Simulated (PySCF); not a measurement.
Job file and geometry (Å, from GFN2-xTB) of an NMR shielding run on `Cl[C@H]1C[Si@@H](CC)O[SiH2]1`, C$_{4}$H$_{11}$ClOSi$_{2}$, PySCF, GIAO PBE0/pcSseg-1 NMR shielding, non-relativistic, gas phase; density fitting, a coarse starting grid and PySCF grid level 2 are the driver's defaults:

```
$ OMP_NUM_THREADS=1 python probes_run.py task.json out

{"job": {"kind": "nmr", "xc": "PBE0", "basis": "pcSseg-1"}, "charge": 0, "multiplicity": 1}
C     -2.937476    -0.074762    -0.302459
C     -1.698773    -0.932348    -0.530932
Si    -0.257391    -0.410986     0.576845
C      0.603708     1.215639     0.063090
C      2.083449     1.005455     0.357535
Cl     3.103911     2.122443    -0.609551
Si     2.502122    -0.844693     0.052868
O      1.010976    -1.440108     0.344799
H     -2.728425     0.969263    -0.521089
H     -3.260595    -0.142955     0.732877
H     -3.758782    -0.398980    -0.938636
H     -1.413624    -0.877527    -1.583203
H     -1.945211    -1.975300    -0.331742
H     -0.553047    -0.465687     2.010655
H      0.228861     2.113290     0.553817
H      0.474348     1.365727    -1.011462
H      2.291071     1.276231     1.395281
H      3.392633    -1.385299     1.067535
H      2.852442    -1.110151    -1.333689
```

**Question.** Write the output of this run.

**Answer.** 
```
coarse grid: 17128 points
cycle   1  E = -1272.6167380560  dE =  8.621e-01  |g| = 8.409e-01  |ddm| = 3.967e+00
cycle   2  E = -1272.4110238605  dE =  2.057e-01  |g| = 1.335e+00  |ddm| = 1.909e+00
cycle   3  E = -1272.7496250720  dE = -3.386e-01  |g| = 1.534e-01  |ddm| = 1.389e+00
cycle   4  E = -1272.7543745662  dE = -4.749e-03  |g| = 4.750e-02  |ddm| = 1.735e-01
cycle   5  E = -1272.7548978825  dE = -5.233e-04  |g| = 9.537e-03  |ddm| = 4.544e-02
cycle   6  E = -1272.7549198794  dE = -2.200e-05  |g| = 2.783e-03  |ddm| = 1.460e-02
cycle   7  E = -1272.7549214187  dE = -1.539e-06  |g| = 8.632e-04  |ddm| = 3.489e-03
final grid: 150736 points
cycle   8  E = -1272.8110501855  dE = -3.166e-05  |g| = 9.972e-03  |ddm| = 2.351e-02
cycle   9  E = -1272.8110287340  dE =  2.145e-05  |g| = 1.424e-02  |ddm| = 1.816e-02
cycle  10  E = -1272.8110703748  dE = -4.164e-05  |g| = 1.654e-03  |ddm| = 1.165e-02
cycle  11  E = -1272.8110708577  dE = -4.829e-07  |g| = 3.204e-04  |ddm| = 1.519e-03
cycle  12  E = -1272.8110708800  dE = -2.225e-08  |g| = 5.396e-05  |ddm| = 2.942e-04
cycle  13  E = -1272.8110708806  dE = -5.973e-10  |g| = 1.753e-05  |ddm| = 7.568e-05
converged SCF energy = -1272.8110708806

GIAO shielding tensors (ppm)
atom      isotropic    diamagn.    paramagn.     s11        s22        s33       span
  0 C      180.172     246.716     -66.543    174.194    177.683    188.640     14.446
  1 C      174.092     254.887     -80.795    166.524    173.487    182.266     15.742
  2 Si     334.770     881.501    -546.731    284.187    343.884    376.239     92.052
  3 C      160.678     256.546     -95.868    134.627    164.159    183.248     48.621
  4 C      139.695     251.676    -111.981    102.756    138.587    177.742     74.986
  5 Cl     835.349    1145.209    -309.859    608.384    822.845   1074.819    466.434
  6 Si     358.049     880.080    -522.031    333.267    339.829    401.052     67.784
  7 O      279.254     400.919    -121.665    217.861    289.094    330.806    112.945
  8 H       31.010      30.674       0.336     25.607     30.889     36.535     10.929
  9 H       30.839      29.118       1.722     26.230     28.898     37.390     11.159
 10 H       30.352      27.189       3.163     25.232     27.513     38.311     13.079
 11 H       30.759      33.424      -2.665     26.564     30.002     35.711      9.147
 12 H       30.455      31.129      -0.674     25.251     29.520     36.592     11.341
 13 H       26.687      30.769      -4.082     23.217     24.880     31.965      8.748
 14 H       29.818      32.646      -2.828     25.214     28.939     35.301     10.087
 15 H       30.589      33.791      -3.203     25.554     31.189     35.023      9.469
 16 H       27.942      30.395      -2.454     22.485     28.363     32.977     10.492
 17 H       26.723      28.555      -1.833     23.037     24.485     32.646      9.609
 18 H       26.922      29.153      -2.232     23.356     25.319     32.090      8.734
```

**Question.** Turn these shieldings into chemical shifts. δ = σ(ref) − σ, references computed at the same level: ¹³C (σref 186.93) and ²⁹Si (σref 349.16) and ¹H (σref 31.72) vs TMS; ³⁵Cl (σref 949.78) against HCl; ¹⁷O (σref 336.08) against H2O.

**Answer.** Averaging equivalent atoms: C 4: 47.2; C 3: 26.2; C 1: 12.8; C 0: 6.8; Si 2: 14.4; Si 6: -8.9; Cl 5: 114; O 7: 56.8; H 13: 5.03; H 17: 4.99; H 18: 4.80; H 16: 3.78; H 14: 1.90; H 12: 1.26; H 15: 1.13; H 8/9/10: 0.98; H 11: 0.96 ppm. Experimental scales use liquid or dissolved standards, which lie at an offset from isolated H2O (liquid H2O: subtract about 36 ppm).

Size and cost of the density-fitted run: 212 basis functions, 71 s wall time on 1 thread of an Arm Neoverse N1, shared host; peak memory 1 GiB.
